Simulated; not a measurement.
Question: The mean radii <r> (bohr) of the occupied orbitals of an atom or ion are listed with their occupations. Calculated with a radial shooting solver on a logarithmic mesh with Libxc functionals: scalar-relativistic Kohn-Sham, PBE, spin-unpolarised, spherical densities, finite nucleus; Fermi nuclear charge, rms radius of each element as measured or else 0.836 A^(1/3) + 0.57 fm.

orbital  occ.      <r>
1s          2  0.01554
2s          2  0.06539
2p          6  0.05968
3s          2   0.1687
3p          6   0.1711
3d         10   0.1551
4s          2   0.3701
4p          6   0.3954
4d         10   0.4142
4f         14   0.4289
5s          2   0.8092
5p          6   0.9194
5d         10    1.156
6s          2    1.884

Name the element and its charge.

Answer: Z = 84, polonium, charge +4: Po4+ in [Hg]. The 1s radius gives Z: for a bare nucleus <r> = (2 gamma + 1)/(2Z) with gamma = sqrt(1 - (Z/c)^2), 0.01536 bohr for Z = 84, and screening makes it slightly larger (0.01554 here). The occupations add up to 80, and the charge is Z minus that.

Time and hardware: the calculation behind this took 0.18 s on one thread of Arm Neoverse N1. The host was shared with other jobs, which can slow a run.
